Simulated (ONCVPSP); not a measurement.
# sulfur ONCV: all-electron and pseudo phase curves

* Element: S
* Generator: ONCVPSP 4.0.1
* Type: optimised norm-conserving Vanderbilt (ONCV)
* Functional: PBE
* Relativity: scalar-relativistic
* Frozen core: [He]
* Valence charge: 14
* Reference configuration: 2s2 2p6 3s2 3p1 (charge +3)
* Partial waves: 2s+3s: rc 0.80 bohr, ncon 4, nbas 7, qcut 18.8 1/bohr, 2 projectors; 2p+3p: rc 0.80 bohr, ncon 3, nbas 6, qcut 14.1 1/bohr, 3 projectors, debl 1.7 Ha
* Local potential: polynomial inside 0.80 bohr (lpopt 5, dvloc0 0 Ha)
* Core correction: Teter function, fcfact 5.25, rcfact 1.55

The phase is arctan(r·R′/R) of the radial function R(r), unwrapped; energies in Ha, scanned from -11 to 5 Ha. A pole is an energy at which the radial function vanishes at the test radius. The pseudo phase is shifted by a multiple of π to meet the all-electron one at the reference energy, and phase errors are pseudo minus all-electron; the curves can meet again beyond the range given. Levels narrower than the energy grid can be missing from the lists of poles.

```json
{"channel": "s", "radius (bohr)": "0.81", "reference energy (Ha)": "-1.92", "poles, all-electron": "-7.66", "poles, pseudo": "-7.66", "unbroken range about the reference energy with phases within 0.05 rad": "the whole range", "phase error 1 Ha above the reference energy (rad)": "+0.000"}
{"channel": "p", "radius (bohr)": "0.81", "reference energy (Ha)": "-1.48", "poles, all-electron": "-6.02", "poles, pseudo": "-6.02", "unbroken range about the reference energy with phases within 0.05 rad": "the whole range", "phase error 1 Ha above the reference energy (rad)": "-0.000"}
```

Phases in the p channel:

| E (Ha) | all-electron | pseudo |
| --- | --- | --- |
| -10.96 | 0.867 | 0.867 |
| -10.08 | 0.646 | 0.646 |
| -9.20 | 0.170 | 0.169 |
| -8.32 | -0.639 | -0.640 |
| -7.44 | -1.204 | -1.204 |
| -6.56 | -1.471 | -1.471 |
| -5.68 | -1.621 | -1.621 |
| -4.80 | -1.725 | -1.725 |
| -3.92 | -1.811 | -1.811 |
| -3.04 | -1.893 | -1.893 |
| -2.16 | -1.982 | -1.982 |
| -1.28 | -2.086 | -2.086 |
| -0.40 | -2.219 | -2.219 |
| 0.48 | -2.400 | -2.400 |
| 1.36 | -2.655 | -2.655 |
| 2.24 | -2.995 | -2.995 |
| 3.12 | -3.377 | -3.377 |
| 4.00 | -3.712 | -3.712 |
| 4.88 | -3.959 | -3.959 |

The ONCVPSP run behind this took 2.9 s of wall time on one thread (processor not recorded). Command: `oncvpsp.x < S.dat > S.out`.
